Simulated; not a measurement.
Question: Species: neutral flerovium. Configuration: [Rn] 5f14 6d9.5 7s2 7p2.5 (fractional occupations, a model configuration). Method: Dirac Kohn-Sham, PBEsol, spin-unpolarised, spherical densities, finite nucleus; open shells are shared between the two j in proportion to 2j + 1; Fermi nuclear charge, rms radius 6.1 fm (estimated from 0.836 A^(1/3) + 0.57 fm); computed with a radial shooting solver on a logarithmic mesh with Libxc functionals.

Spin-orbit splittings of the eigenvalues, e(l+1/2) - e(l-1/2), with zeta = 2 splitting/(2l+1) and mean radii in bohr:

shell  occ.  splitting (eV)  zeta (eV)  <r> j=l-1/2  <r> j=l+1/2
2p        6           12010       8005      0.02993      0.04369
3p        6            2911       1941      0.09525       0.1198
3d       10           485.8      194.3       0.1020       0.1086
4p        6           834.3      556.2       0.2170       0.2616
4d       10           132.0      52.80       0.2527       0.2644
4f       14           39.07      11.16       0.2434       0.2488
5p        6               ?          ?       0.4436       0.5303
5d       10           33.85      13.54       0.5584       0.5837
5f       14           7.378      2.108       0.6666       0.6824
6p        6           52.79      35.19       0.9391        1.164
6d      9.5           4.429      1.772        1.473        1.582
7p      2.5           4.522      3.015        2.629        3.786

Estimate the 5p splitting.

Answer: 242.2 eV (zeta = 161.5 eV).

Time and hardware: the run behind this needed 0.36 s (wall time) on one thread (processor not recorded).
